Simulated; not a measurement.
Reactions of `CCCC(C)=O`.

Isolated molecules relaxed with PBE0-D4/def2-TZVP; ΔE leaves out vibrations. CCSD(T)/CBS is the MP2 limit (def2-TZVPP, def2-QZVPP) plus CCSD(T) − MP2 in def2-TZVPP, frozen cores. This one scheme is used for every species. Functionals use def2-TZVPP. B3LYP here is the variant with VWN-RPA as its local correlation; programs differ in this. def2 core potentials past Kr. For As, Ge, Sn outer-core shells are correlated without core-valence functions, which leaves a few kJ/mol of doubt a bond. Scalar relativity is left out up to krypton. One conformer a species, not always the lowest.

```tsv
reaction	CCSD(T)/CBS(def2) (kJ/mol)
`CCCC(C)=O` + propene → `C=C(C)CCC` + acetaldehyde	14
`CCCC(C)=O` + `[SiH3]N[AsH2]` → `CN([SiH3])[AsH2]` + `CCCC=O`	?
`CCCC(C)=O` + acetylene → `C#CCCC` + acetaldehyde	6
`CCCC(C)=O` + `[SiH3][NH][GeH3]` → `C[N]([SiH3])[GeH3]` + `CCC(C)=O`	?
`CCCC(C)=O` + acetylene → `C#CCC(C)=O` + ethane	-14
`CCCC(C)=O` + `O[SiH]([SiH3])S` → `CO[SiH]([SiH3])S` + `CCCC=O`	74
`CCCC(C)=O` + NH₃ → `CCCC(N)=O` + CH₄	?
`CCCC(C)=O` + `CCSS` → `CCSSCC` + acetone	-11
`CCCC(C)=O` + `N=[CH][SnH3]` → `C[C](=N)[SnH3]` + `CCC(C)=O`	-33
`CCCC(C)=O` + `O=CO` → `CCOC=O` + acetone	28
```

Problem. Fill in the missing values. (An estimate is asked.)

Solution. Computed: `CCCC(C)=O` + `[SiH3]N[AsH2]` → `CN([SiH3])[AsH2]` + `CCCC=O`: +66.7 kJ/mol; `CCCC(C)=O` + `[SiH3][NH][GeH3]` → `C[N]([SiH3])[GeH3]` + `CCC(C)=O`: +36.3 kJ/mol; `CCCC(C)=O` + NH₃ → `CCCC(N)=O` + CH₄: -48.7 kJ/mol.

Largest T1 diagnostic: 0.016, for `O=CO`.

Wall times of runs on species here (4 to 18 atoms): PBE0-D4/def2-TZVPP single point (26 runs), 0.25 to 20 s each on 2 to 4 threads, plus one NVIDIA H100 GPU for 4 of the runs; PBE0-D4/def2-TZVP vibrational analysis (20 runs), 1.7 s to 10 min each on 2 to 4 threads, plus one NVIDIA H100 GPU for 2 of the runs. They ran on various AMD EPYC, Arm Neoverse and Intel Xeon processors (where recorded). Some hosts and some GPUs were shared with other jobs. The program was a development build.
